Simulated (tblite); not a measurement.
Parent: `[CH3:1][CH:2]([CH3:3])[P@H:4](=[S:5])[CH2:6][SiH3:7]` with C1–C2–P4–S5 62°, C2–P4–C6–Si7 -163°, C4H13PSSi.

The geometries are computed with GFN2-xTB (gas phase). One conformer each, not checked by frequencies here.

```tsv
coordinate of the parent	value
C1–C2	1.522 Å
C2–C3	1.523 Å
C2–P4	1.860 Å
P4=S5	1.929 Å
P4–C6	1.822 Å
C6–Si7	1.912 Å
C1–C2–C3	111.9°
C1–C2–P4	108.9°
C3–C2–P4	107.4°
C2–P4–S5	115.6°
C2–P4–C6	107.2°
S5–P4–C6	115.8°
P4–C6–Si7	109.9°
```

Task: How does the shared frame change in `[CH2:1]=[CH:2][P@H:3](=[S:4])[CH2:5][SiH3:6]` with C1–C2–P3–S4 -114°, C2–P3–C5–Si6 -169°, C3H9PSSi? Atoms pair as C2 = C2, C3 = C1, P4 = P3, S5 = S4, C6 = C5, Si7 = Si6 (parent first).

Result: 
```tsv
parent	relative	value in the relative	change
C2–C3	C2=C1	1.323 Å	-0.200
C2–P4	C2–P3	1.809 Å	-0.051
P4=S5	P3=S4	1.932 Å	+0.003
P4–C6	P3–C5	1.821 Å	-0.001
C6–Si7	C5–Si6	1.913 Å	+0.001
C3–C2–P4	C1–C2–P3	123.3°	+15.9
C2–P4–S5	C2–P3–S4	113.1°	-2.5
C2–P4–C6	C2–P3–C5	106.7°	-0.5
S5–P4–C6	S4–P3–C5	116.1°	+0.3
P4–C6–Si7	P3–C5–Si6	109.9°	0.0
```

Of the parent's bonds, C2–C3 changes most (-0.200 Å). Point group C1 → C1.

Time and hardware: one of the runs behind this, the GFN2-xTB geometry optimisation (20 atoms in its input), took 1.4 s on one thread of Arm Neoverse V1, with a peak memory of 0.18 GiB. The host was shared with other jobs, which can slow a run.
